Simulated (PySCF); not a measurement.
3-ethynylfuran (C₆H₄O), SMILES C#Cc1ccoc1. Atoms are numbered in the order given.

```xyz
11

C      0.0190    -2.9723     0.0000
C      0.0062    -1.7592     0.0000
C      0.0067    -0.3396     0.0000
C      1.1494     0.5376     0.0000
C      0.6477     1.8008     0.0000
O     -0.7026     1.7735     0.0000
C     -1.0877     0.4893     0.0000
H      0.0273    -4.0464     0.0000
H      2.1950     0.2410     0.0000
H      1.1077     2.7853     0.0000
H     -2.1562     0.2923     0.0000
```
Charge 0, spin multiplicity 1.

Coordinates come from a PBE0-D3(BJ)/def2-SVP optimisation.

The numbers are results of B3LYP/def2-TZVP (PySCF), not measurements.

ESP charges are fitted to the potential on shells at 1.4 to 2.0 van der Waals radii. Atomic charges (e):

```
atom  Löwdin  ESP fit  meta-Löwdin         IAO  Mulliken
----  ------  -------  -----------  ----------  --------
C1     -0.09    -0.34        -0.21       -0.24     -0.14
C2     -0.07    -0.21        -0.03  (withheld)     -0.01
C3     -0.18     0.43        -0.05  (withheld)     -0.03
C4     -0.13    -0.42        -0.17  (withheld)     -0.23
C5     -0.24    -0.03         0.04        0.01      0.03
O6      0.36    -0.12        -0.22       -0.23     -0.21
C7     -0.19    -0.19         0.05        0.03     -0.01
H8      0.13     0.28         0.17        0.20      0.19
H9      0.15     0.23         0.14        0.17      0.13
H10     0.13     0.17         0.14  (withheld)      0.14
H11     0.14     0.19         0.14  (withheld)      0.15
```

Task: What belongs in the gaps? (Estimate from the structure and the level; the computed values follow.)

Result: 
- C2, IAO: -0.02
- C3, IAO: -0.07
- C4, IAO: -0.20
- H10, IAO: 0.17
- H11, IAO: 0.18

Task: Give the Mayer and Wiberg (Löwdin basis) orders of the bonds. (Estimate from the structure and the level; the computed values follow.)

Result: 
```
bond    Mayer  Wiberg
------  -----  ------
C1–C2    2.89    2.89
C2–C3    1.20    1.29
C3–C4    1.18    1.28
C4–C5    1.67    1.82
C5–O6    1.08    1.55
C3–C7    1.56    1.62
O6–C7    1.13    1.59
C1–H8    0.90    0.92
C4–H9    0.96    0.84
C5–H10   0.96    0.88
C7–H11   0.96    0.87
```
